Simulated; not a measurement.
`[CH3][SnH2][NH][SiH3]` + H₂ → `[SiH3][NH][SnH3]` + CH₄ at 700 K and 1 bar (hydrogenolysis of the Sn–C bond).

Gas-phase electronic energies from the program, PBE0-D4/def2-TZVP geometries. CBS: MP2 limit from def2 TZ/QZ plus the TZ coupled-cluster correction, frozen cores. This one scheme is used for every species. def2 core potentials past Kr. For Sn outer-core shells are correlated without core-valence functions, which leaves a few kJ/mol of doubt a bond. Each species was taken in one conformer, which may not be the lowest.

| species | CCSD(T)/CBS energy (Eh) | H − E (kJ/mol) | S (J/(mol·K)) |
| --- | --- | --- | --- |
| `[CH3][SnH2][NH][SiH3]` | -601.29183 | 333.5 | 545.4 |
| H₂ | -1.17544 | 46.8 | 155.3 |
| `[SiH3][NH][SnH3]` | -562.01692 | 236.8 | 478.4 |
| CH₄ | -40.46206 | 145.9 | 224.0 |

H − E and S are ideal-gas, rigid-rotor, harmonic terms from PBE0-D4/def2-TZVP, for one conformer and one mirror image of each species. For small species the MP2-based limit differs from directly extrapolated CCSD(T) by up to some mEh (0.8 for H₂); such offsets cancel only in part. 1 Eh = 2625.50 kJ/mol, R = 8.31446 J/(mol·K).

By hand: ΔE, ΔH, ΔS and ΔG.

ΔE = (-562.01692) + (-40.46206) − (-601.29183) − (-1.17544) = -0.01171 Eh = -30.7 kJ/mol. Δ(H − E) = 236.8 + 145.9 − 333.5 − 46.8 = 2.4, so ΔH = -28.3 kJ/mol. ΔS = 478.4 + 224.0 − 545.4 − 155.3 = 1.7 J/(mol·K). ΔG = -28.3 − 700 × (1.7)/1000 = -29.5 kJ/mol.

By hand: the equilibrium constant, and the temperature at which ΔG would vanish if ΔH and ΔS stayed fixed.

log₁₀ K = −ΔG/(RT ln 10) = 2.2. ΔH and −TΔS have one sign here, so there is no such temperature. One of them is within its doubt of zero, so this could turn.

The number of gas molecules stays the same, so ΔS is small and ΔH decides. A doubt of 5 kJ/mol in ΔE shifts log₁₀ K by 0.4 here. Other conformers and mirror images would add mixing entropy, several J/(mol·K) or more a flexible species. Modes under 60 cm⁻¹, often nearly free rotors, make the harmonic entropy too high. These are equilibria of isolated gas molecules and say nothing of rates. Largest T1 diagnostic: 0.012 (customary marks: 0.02 for closed shells, 0.045 for open ones).

Wall times of runs on species here (2 to 13 atoms): PBE0-D4/def2-TZVP relaxation (4 runs), 0.15 s to 1.9 min each; PBE0-D4/def2-TZVP vibrational analysis (4 runs), 0.15 s to 3.5 min each. They ran on 2 to 4 threads of Arm Neoverse V1 (where recorded). Some hosts were shared, and the program was a development build.
